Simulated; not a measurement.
Reactions of `BrC1CO1`.

Program: an electronic-structure code. Geometries: PBE0-D4/def2-TZVP. ΔE: electronic, gas phase. CCSD(T)/CBS is the MP2 limit (def2-TZVPP, def2-QZVPP) plus CCSD(T) − MP2 in def2-TZVPP, frozen cores. This one scheme is used for every species, atoms too. No spin–orbit coupling; open shells (•) take unrestricted orbitals. Spin–orbit coupling would lower the free atoms: a little for C, O; clearly for Br. For Br outer-core shells are correlated without core-valence functions, so the limit isn't a true one: a few kJ/mol of doubt a bond, and 10 to 20 or more in all where bonds break to atoms. Scalar relativity is left out up to krypton. One conformer a species, not always the lowest.

```tsv
reaction	HF/CBS(def2) (kJ/mol)	CCSD(T)/CBS(def2) (kJ/mol)
`BrC1CO1` + CH₃OH → `COC1CO1` + HBr	-26	-13
`BrC1CO1` → `CC(=O)Br`	-162	-151
`BrC1CO1` → `C=C(O)Br`	-64	-60
`BrC1CO1` → Br• + 2 C• + 3 H• + O•	1756	2593
`BrC1CO1` + `BO` → `BOC1CO1` + HBr	-2	11
`BrC1CO1` → `O=CCBr`	-117	-94
```

Largest T1 diagnostic: 0.014, for `BO`.

Wall-clock times of runs on species here: PBE0-D4/def2-TZVP vibrational analysis (8 runs), 3.5 s to 2.9 min each. They ran on 2 to 4 threads of various AMD EPYC, Arm Neoverse and Intel Xeon processors (where recorded). Some shared hosts; development build.
